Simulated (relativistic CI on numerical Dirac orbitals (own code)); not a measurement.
# Level scheme of Fl LXI

These numbers are calculated, not measured: Dirac-Coulomb-Breit CI, KLI orbitals optimised for each configuration, model QED (radiative potential, 1s self-energy scaled to tabulated hydrogen-like ionisation energies up to Z = 110 and extrapolated), unscaled Slater integrals (own radial code, finite nucleus).

Configurations in the expansion (outside the closed core [Ar] 3d10 4p6): 4s²4d¹⁰4f⁸, 4s²4d⁹4f⁹, 4s²4d⁸4f¹⁰, 4s²4d¹⁰4f⁷5s, 4s²4d¹⁰4f⁶5s², 4s4d¹⁰4f⁹, 4s²4d¹⁰4f⁷6s, 4d¹⁰4f¹⁰, 4s²4d¹⁰4f⁷7s, 4s4d¹⁰4f⁷5s². Levels of other configurations are missing.

The lowest level is 4s²4d¹⁰4f⁸ ³H6, with 27 % of that term; Hund's rules for 4s²4d¹⁰4f⁸ give ⁷F with J = 6, of which the calculation keeps J, while another term leads.

```
No.  Configuration  Term   J  E (cm⁻¹)   %  Landé g  Lifetime (s)
  1     4s²4d¹⁰4f⁸    ³H   6         0  27    1.182              
  2     4s²4d¹⁰4f⁸    ³F   4     15984  27    1.189      2.62e+04
  3     4s²4d¹⁰4f⁸    ³P   2     79134  23    1.220      1.01e+01
  4     4s²4d¹⁰4f⁸    ³P   0    173876  51               5.60e-01
  5     4s²4d¹⁰4f⁸    ⁵G   5    313606  30    1.273      1.05e-06
  6     4s²4d¹⁰4f⁸    ⁷F   6    315790  31    1.156      8.99e-07
  7     4s²4d¹⁰4f⁸    ⁵D   3    332194  21    1.227      7.99e-07
  8     4s²4d¹⁰4f⁸    ⁵D   4    354413  30    1.121      1.04e-06
  9     4s²4d¹⁰4f⁸    ³M  10    360140  41    1.076              
 10     4s²4d¹⁰4f⁸    ³I   7    367992  29    1.102      2.47e-06
 11     4s²4d¹⁰4f⁸    ⁵D   1    371376  38    1.198      8.86e-07
 12     4s²4d¹⁰4f⁸    ³K   8    390183  36    1.088      8.11e-03
 13     4s²4d¹⁰4f⁸    ³G   5    395309  25    1.100      2.25e-06
 14     4s²4d¹⁰4f⁸    ³L   9    400562  34    1.087      2.25e-03
 15     4s²4d¹⁰4f⁸    ³H   6    411152  32    1.066      7.53e-05
 16     4s²4d¹⁰4f⁸    ³H   5    411575  26    1.109      1.40e-06
 17     4s²4d¹⁰4f⁸    ³F   3    413736  21    1.020      2.84e-06
 18     4s²4d¹⁰4f⁸    ³I   7    428307  31    1.068      2.22e-05
 19     4s²4d¹⁰4f⁸    ³F   2    430817  38    0.867      2.56e-06
 20     4s²4d¹⁰4f⁸    ³P   2    456729  29    1.417      1.26e-05
 21     4s²4d¹⁰4f⁸    ⁵D   3    466245  24    1.285      2.79e-06
 22     4s²4d¹⁰4f⁸    ³F   4    468270  20    1.058      5.11e-05
 23     4s²4d¹⁰4f⁸    ³H   6    470250  28    1.108      6.08e-05
 24     4s²4d¹⁰4f⁸    ³F   4    475834  21    1.072      3.72e-05
 25     4s²4d¹⁰4f⁸    ³K   8    477160  36    1.077      3.16e-04
 26     4s²4d¹⁰4f⁸    ³F   2    482093  31    1.061      1.91e-06
 27     4s²4d¹⁰4f⁸    ³P   0    491865  45               3.57e-05
 28     4s²4d¹⁰4f⁸    ³H   5    501475  22    1.036      4.08e-05
 29     4s²4d¹⁰4f⁸    ³I   7    516466  33    1.082      4.62e-05
 30     4s²4d¹⁰4f⁸    ³D   1    517792  31    0.890      1.99e-06
 31     4s²4d¹⁰4f⁸    ³F   3    540874  34    1.045      5.06e-06
 32     4s²4d¹⁰4f⁸    ³D   1    564310  49    0.908      2.81e-06
 33     4s²4d¹⁰4f⁸    ³I   6    569949  25    1.027      5.91e-05
 34     4s²4d¹⁰4f⁸    ³H   4    584036  27    1.005      1.36e-05
 35     4s²4d¹⁰4f⁸    ³F   2    610577  32    1.024      4.32e-05
 36     4s²4d¹⁰4f⁸    ³G   4    611731  34    1.026      2.22e-05
 37     4s²4d¹⁰4f⁸    ³G   3    621762  29    0.999      4.01e-05
 38     4s²4d¹⁰4f⁸    ³H   5    629984  29    1.031      2.05e-05
 39     4s²4d¹⁰4f⁸    ⁷F   4    651006  43    1.347      4.79e-07
 40     4s²4d¹⁰4f⁸    ⁷F   6    665755  32    1.123      4.62e-07
 41     4s²4d¹⁰4f⁸    ⁷F   2    669897  41    1.310      4.05e-07
 42     4s²4d¹⁰4f⁸    ⁷F   5    674079  41    1.222      5.57e-07
 43     4s²4d¹⁰4f⁸    ⁷F   0    686936  43               4.17e-07
 44     4s²4d¹⁰4f⁸    ⁵H   7    699672  42    1.100      8.68e-07
 45     4s²4d¹⁰4f⁸    ⁵L  10    702491  44    1.053      1.13e-06
```

Energies count from the lowest computed level; lifetimes are radiative, by E1, M1, E2, M2 decay to levels of this space only; some are left blank where a channel outside the calculation adds to the decay or the decay crosses a small, uncertain gap.

The mean weight of the leading LS term, summed over parents, in these 45 levels is 32 %, and that of the leading jj configuration (from the same eigenvectors) 94 %, so jj coupling describes them better and the LS labels are nominal.

At this charge energies of transitions that change n are usually good to better than 1 %, and those within a shell (Δn = 0) to a few per cent.

LS names give the leading component of a level, which can be under half, so a name can repeat, a term be missing and a line seem to break the LS rules.

Timing: the run behind this took 24 s of wall time on one thread (processor not recorded).
